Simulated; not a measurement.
The numbers below are computed, except where a source is named.
Problem. Fr, configuration [Hg] 6p5.75 7s1 6d0.25 (fractional occupations, a model configuration). Code: a radial shooting solver on a logarithmic mesh with Libxc functionals. Model: scalar-relativistic Kohn-Sham, XLYP, spin-unpolarised, spherical densities, finite nucleus; Fermi nuclear charge, rms radius 5.6951 fm. Some entries of the table are withheld. Estimate them.

orbital,occ.,eigenvalue (Ry),<r^2> (bohr^2)
1s,2,-7447.217,0.0003056
2s,2,-1362.610,0.004600
2p,6,-1152.431,0.004005
3s,2,-336.1702,0.02949
3p,6,(1),0.03102
3d,10,-220.8812,0.02575
4s,2,-81.36049,0.1384
4p,6,-61.95342,0.1597
4d,10,-40.88399,0.1764
4f,14,-18.01204,0.1863
5s,2,-16.35091,(2)
5p,6,-10.61505,(3)
5d,10,-4.29891,1.221
6s,2,-2.14828,3.460
6p,5.75,-0.94443,5.732
7s,1,-0.17985,32.00
7p,0,-0.05377,86.48
6d,0.25,-0.03327,55.97

Solution. 
(1) 3p eigenvalue (Ry): -276.9044
(2) 5s <r^2> (bohr^2): 0.6286
(3) 5p <r^2> (bohr^2): 0.8069

Run time: the run behind this took 0.26 s of wall time on one thread of Arm Neoverse N1. The host was shared with other jobs, which can slow a run.
